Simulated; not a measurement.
`F[SiH](F)[Si](Cl)(Cl)Cl` → `Cl[Si](Cl)Cl`• + `F[SiH]F`• at 298.15 K and 1 bar (homolysis of the Si–Si bond).

Program: an electronic-structure code. Geometries: PBE0-D4/def2-TZVP. ΔE: electronic, gas phase. CCSD(T)/CBS is the MP2 limit (def2-TZVPP, def2-QZVPP) plus CCSD(T) − MP2 in def2-TZVPP, frozen cores. This one scheme is used for every species. No spin–orbit coupling; open shells (•) take unrestricted orbitals. Each species was taken in one conformer, which may not be the lowest.

```json
{"species": "`F[SiH](F)[Si](Cl)(Cl)Cl`", "CCSD(T)/CBS energy (Eh)": "-2157.97114", "H − E (kJ/mol)": "83.6", "S (J/(mol·K))": "430.2"}
{"species": "`Cl[Si](Cl)Cl`•", "CCSD(T)/CBS energy (Eh)": "-1668.51123", "H − E (kJ/mol)": "29.3", "S (J/(mol·K))": "320.0"}
{"species": "`F[SiH]F`•", "CCSD(T)/CBS energy (Eh)": "-489.33046", "H − E (kJ/mol)": "46.2", "S (J/(mol·K))": "272.0"}
```

H − E and S are ideal-gas, rigid-rotor, harmonic terms from PBE0-D4/def2-TZVP, for one conformer and one mirror image of each species, with the whole ground term of open shells counted as degenerate. 1 Eh = 2625.50 kJ/mol, R = 8.31446 J/(mol·K).

Task: By hand: ΔE, ΔH, ΔS and ΔG.

Result: ΔE = (-1668.51123) + (-489.33046) − (-2157.97114) = 0.12945 Eh = 339.9 kJ/mol. Δ(H − E) = 29.3 + 46.2 − 83.6 = -8.1, so ΔH = 331.8 kJ/mol. ΔS = 320.0 + 272.0 − 430.2 = 161.8 J/(mol·K). ΔG = 331.8 − 298.15 × (161.8)/1000 = 283.6 kJ/mol.

Task: By hand: the equilibrium constant, and the temperature at which ΔG would vanish if ΔH and ΔS stayed fixed.

Result: log₁₀ K = −ΔG/(RT ln 10) = -49.7. ΔG = 0 at ΔH/ΔS = 2051 K.

The number of gas molecules changes by +1, which sets the sign of ΔS. A doubt of 5 kJ/mol in ΔE shifts log₁₀ K by 0.9 here. Other conformers and mirror images would add mixing entropy, several J/(mol·K) or more a flexible species. Modes under 60 cm⁻¹, often nearly free rotors, make the harmonic entropy too high. These are equilibria of isolated gas molecules and say nothing of rates. Largest T1 diagnostic: 0.014 (customary marks: 0.02 for closed shells, 0.045 for open ones).

Wall-clock times of runs on species here (4 to 8 atoms): CCSD(T)/def2-QZVPP single point, 3.8 s on one NVIDIA H100 GPU, with 2 threads; MP2/def2-QZVPP single point (2 runs), 4.5 to 9.5 s each on 2 threads, plus one NVIDIA H100 GPU for one of the runs; CCSD(T)/def2-TZVPP single point (3 runs), 7.5 to 65 s each on 2 threads, plus one NVIDIA H100 GPU for one of the runs; PBE0-D4/def2-TZVP vibrational analysis (3 runs), 18 s to 2.8 min each on 2 threads, plus one NVIDIA H100 GPU for one of the runs. The processor was AMD EPYC 7R13 (where recorded). Some hosts and some GPUs were shared, and the program was a development build.
